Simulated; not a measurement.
An input meant for WS2(NH2)2 (WS₂N₂H₄) (charge 0, singlet; scaled by 1.12).

```yaml
crystal:
  periodic: [true, true, true]
  atoms:
    - {symbol: W, position_ang: [0.570787, 0.000795, 0.395511]}
    - {symbol: S, position_ang: [0.495255, 0.011778, 2.811568]}
    - {symbol: S, position_ang: [2.806412, -0.007084, -0.523776]}
    - {symbol: N, position_ang: [-0.434430, 1.802498, -0.311274]}
    - {symbol: H, position_ang: [-0.205256, 2.321040, -1.309012]}
    - {symbol: H, position_ang: [-1.285498, 2.329781, 0.249573]}
    - {symbol: N, position_ang: [-0.440599, -1.803745, -0.295048]}
    - {symbol: H, position_ang: [-1.293314, -2.323155, 0.270627]}
    - {symbol: H, position_ang: [-0.213356, -2.331919, -1.288169]}
basis:
  gaussian: {orbitals: def2-SVPD, final_grid: {core_spheres: 20, valence_spheres: 16, degree: 47}}
hamiltonian: {xc: {name: wB97X-V}}
```

```sh
$ dft run in.yaml --threads 4 --pin off --events-out ev --progress --plain --max-ram 3916MiB
```

Output, abridged:

```
Error: YAML parse error: error: line 2 column 3: crystal: missing field `lattice` (a structure is typed as `lattice` and `atoms`, a molecule's as `atoms` in Å alone, or read from a run's directory, `checkpoint`)
 --> <input>:2:3
1 | crystal:
2 |   periodic: [true, true, true]
3 |   atoms:
4 |     - {symbol: W, position_ang: [0.570787, 0.000795, 0.395511]}
```

In this input the species is marked periodic without a cell. The program refused the input.

Timing: the calculation behind this (9 atoms in its input) lasted 0.05 s of wall time on 4 threads of Arm Neoverse V2. The host was shared, so the time is rough. The program was a development build.
